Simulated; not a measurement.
One start relaxed at several levels (unnamed code in def2-TZVP; the program runs unrestricted): GaBr2, multiplicity 2.

```xyz
3

Ga     0.7554     0.3703     0.2442
Br    -0.6783     1.3459    -1.4357
Br    -0.0771    -1.7162     1.1915
```
Charge 0, spin multiplicity 2.

Bonds are judged by distance (1.2 times the sum of covalent radii, 1.32 for bridging hydrogen, 1.5 where pieces are held stiffly; atoms across a flat four-ring of two O, N, S or halogen bridges, and doubly bridged s-block atoms, are not joined).

The multiplicity alone is fixed; the levels may sit in different spatial states.

```json
[
 {"level": "PBE", "first stationary point": "minimum", "lowering from it (kcal/mol)": "0.0", "final structure": "same bonds, bent, 121°", "point group": "C2v", "Br–Ga bonds (Å)": "2.344", "lowest mode (cm⁻¹)": "70", "rough cost (core-s, shared machine)": "100"},
 {"level": "r2SCAN", "first stationary point": "minimum", "lowering from it (kcal/mol)": "0.0", "final structure": "same bonds, bent, 120°", "point group": "C2v", "Br–Ga bonds (Å)": "2.311", "lowest mode (cm⁻¹)": "79", "rough cost (core-s, shared machine)": "100"},
 {"level": "B3LYP (VWN5)", "first stationary point": "minimum", "lowering from it (kcal/mol)": "0.0", "final structure": "same bonds, bent, 121°", "point group": "C2v", "Br–Ga bonds (Å)": "2.349", "lowest mode (cm⁻¹)": "72", "rough cost (core-s, shared machine)": "100"},
 {"level": "PBE0", "first stationary point": "minimum", "lowering from it (kcal/mol)": "0.0", "final structure": "same bonds, bent, 120°", "point group": "C2v", "Br–Ga bonds (Å)": "2.315", "lowest mode (cm⁻¹)": "77", "rough cost (core-s, shared machine)": "100"}
]
```

No other multiplicity that converged ends lower. At the end point <S²> = 0.75.
